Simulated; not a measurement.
The numbers below are computed, except where a source is named.
Db, configuration [Rn] 5f13 6d2 7s2 7p2 (not the ground configuration). Code: a radial shooting solver on a logarithmic mesh with Libxc functionals. Model: Dirac Kohn-Sham, BLYP, spin-unpolarised, spherical densities, finite nucleus; open shells are shared between the two j in proportion to 2j + 1; Fermi nuclear charge, rms radius 5.96 fm (estimated from 0.836 A^(1/3) + 0.57 fm).

Unscreened Slater integrals over Kohn-Sham orbitals (cm^-1). Large and small components are both included.

F0(7p3/2,7p3/2): 43451
F2(7p3/2,7p3/2): 23132
F0(7p3/2,7p1/2): 48289
G2(7p3/2,7p1/2): 22812
F0(7p3/2,6d5/2): 53610
F2(7p3/2,6d5/2): 18197
G1(7p3/2,6d5/2): 10078
G3(7p3/2,6d5/2): 7543.8
F0(7p3/2,6d3/2): 54088
F2(7p3/2,6d3/2): 17077
G1(7p3/2,6d3/2): 7964.6
G3(7p3/2,6d3/2): 6266.6
F0(7p1/2,7p1/2): 55858
F0(7p1/2,6d5/2): 65828
G3(7p1/2,6d5/2): 15854
F0(7p1/2,6d3/2): 66757
G1(7p1/2,6d3/2): 19848
F0(6d5/2,6d5/2): 90853
F2(6d5/2,6d5/2): 47592
F4(6d5/2,6d5/2): 31485
F0(6d5/2,6d3/2): 93865
F2(6d5/2,6d3/2): 49114
G2(6d5/2,6d3/2): 48915
G4(6d5/2,6d3/2): 32421
F0(6d3/2,6d3/2): 97234
F2(6d3/2,6d3/2): 51146

The run behind this took 0.22 s (wall time) on one thread of Arm Neoverse V2. The host was shared with other jobs, which can slow a run.
